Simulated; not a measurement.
Molecule: CaF (charge 0, doublet). SMILES: [F][Ca]
Structure (B3LYP-D3(BJ)/def2-TZVP minimum search):
```xyz
2

Ca     0.0000     0.0000    -0.6086
F      0.0000     0.0000     1.3525
```
Charge 0, spin multiplicity 2.

Wanted: vertical electron affinity (to the singlet state of charge -1; a negative value means that the extra electron is unbound and the number depends on the basis; each state is the SCF solution reached for its spin; for the singlet the Hartree-Fock reference is unstable and T1 is 0.020), in eV. Frozen core in correlated methods unless marked; unrestricted references for open shells; no spin-orbit coupling. The frozen core is the preceding noble-gas configuration, with the filled d and f shells of earlier blocks. The outer core of K, Ca and their heavier congeners is not correlated, a term that matters for these elements. No relativistic terms. Only the aug- sets hold the full diffuse shells that anions need, so the other rows hang on the basis. CBS(X,Y): correlation extrapolated as X^-3; Hartree-Fock from the larger set. The bracket is a focal-point correction in the basis named.

```json
[
 {"level": "HF/def2-SVPD", "program": "unnamed code", "vertical electron affinity (eV)": "0.16"},
 {"level": "HF/def2-TZVPPD", "program": "unnamed code", "vertical electron affinity (eV)": "0.07"},
 {"level": "r2SCAN/def2-TZVPD", "program": "unnamed code", "vertical electron affinity (eV)": "0.73"},
 {"level": "B3LYP/def2-TZVPD", "program": "unnamed code", "vertical electron affinity (eV)": "0.91"},
 {"level": "BHLYP/def2-TZVPD", "program": "unnamed code", "vertical electron affinity (eV)": "0.77"},
 {"level": "CAM-B3LYP/def2-TZVPD", "program": "unnamed code", "vertical electron affinity (eV)": "0.85"},
 {"level": "wB97M-V/def2-TZVPD", "program": "unnamed code", "vertical electron affinity (eV)": "0.85"},
 {"level": "wB97X-V/def2-TZVPD", "program": "unnamed code", "vertical electron affinity (eV)": "0.78"},
 {"level": "wB97X/def2-TZVPD", "program": "unnamed code", "vertical electron affinity (eV)": "0.98"},
 {"level": "B2PLYP/def2-TZVPD", "program": "unnamed code", "vertical electron affinity (eV)": "0.78"},
 {"level": "MP2/def2-SVPD", "program": "unnamed code", "vertical electron affinity (eV)": "0.64"},
 {"level": "MP2/def2-QZVPPD", "program": "unnamed code", "vertical electron affinity (eV)": "0.67"},
 {"level": "MP2/CBS(def2-TZVPPD,def2-QZVPPD)", "program": "unnamed code", "vertical electron affinity (eV)": "0.68"},
 {"level": "RI-MP2/CBS(def2-TZVPPD,def2-QZVPPD)", "program": "unnamed code", "vertical electron affinity (eV)": "0.68"},
 {"level": "CCSD/def2-TZVPPD", "program": "unnamed code", "vertical electron affinity (eV)": "0.87"},
 {"level": "CCSD/def2-QZVPPD", "program": "unnamed code", "vertical electron affinity (eV)": "0.92"},
 {"level": "CCSD(T)/def2-SVPD", "program": "unnamed code", "vertical electron affinity (eV)": "0.93"},
 {"level": "CCSD(T)/def2-TZVPPD", "program": "unnamed code", "vertical electron affinity (eV)": "0.89"},
 {"level": "CCSD(T)/def2-QZVPPD", "program": "unnamed code", "vertical electron affinity (eV)": "0.93"},
 {"level": "RI-MP2/CBS(def2-TZVPPD,def2-QZVPPD)+[CCSD(T)-MP2]/def2-QZVPPD", "program": "unnamed code", "vertical electron affinity (eV)": "0.95"}
]
```
